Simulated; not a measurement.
Reaction (ligand exchange at a B–C bond): `N=CC(N)BF` + `[AsH3]` → `FB[AsH2]` + `N=CCN`

Isolated molecules relaxed with PBE0-D4/def2-TZVP; ΔE leaves out vibrations. CCSD(T)/CBS adds triple-zeta CCSD(T) − MP2 to the extrapolated MP2 energy (def2 sets, frozen cores). Functionals use def2-TZVPP. B3LYP here is the variant with VWN-RPA as its local correlation; programs differ in this. For As outer-core shells are correlated without core-valence functions, which leaves a few kJ/mol of doubt a bond. Scalar relativity is left out up to krypton. Each species was taken in one conformer, which may not be the lowest.

```csv
level,ΔE (kcal/mol)
PBE0-D4,-4.0
PBE,-4.3
r2SCAN,-3.9
PBE0,-4.4
B3LYP,-3.7
MP2/def2-TZVPP,-4.1
CCSD/def2-TZVPP,-3.8
MP2/def2-QZVPP,-4.1
```

**Question.** What does CCSD(T)/CBS give? (Best estimate.)

**Answer.** The program gave: -3.9 kcal/mol. The listed levels differ from it by -0.1, -0.4, 0.0, -0.5, 0.2, -0.2, 0.1, -0.2 kcal/mol.

Largest T1 diagnostic among the species: 0.013.

CCSD(T)/CBS has its own doubt, a few kJ/mol and more with outer-core shells, so smaller differences from it don't rank the levels.

Wall times of runs on species here (4 to 12 atoms): PBE0-D4/def2-TZVPP single point (4 runs), 0.35 to 3 s each on 2 to 4 threads; CCSD(T)/def2-QZVPP single point, 2.5 min on 2 threads. They ran on Arm Neoverse V1 or Arm Neoverse V2 (where recorded). Some hosts were shared with other jobs. The program was a development build.
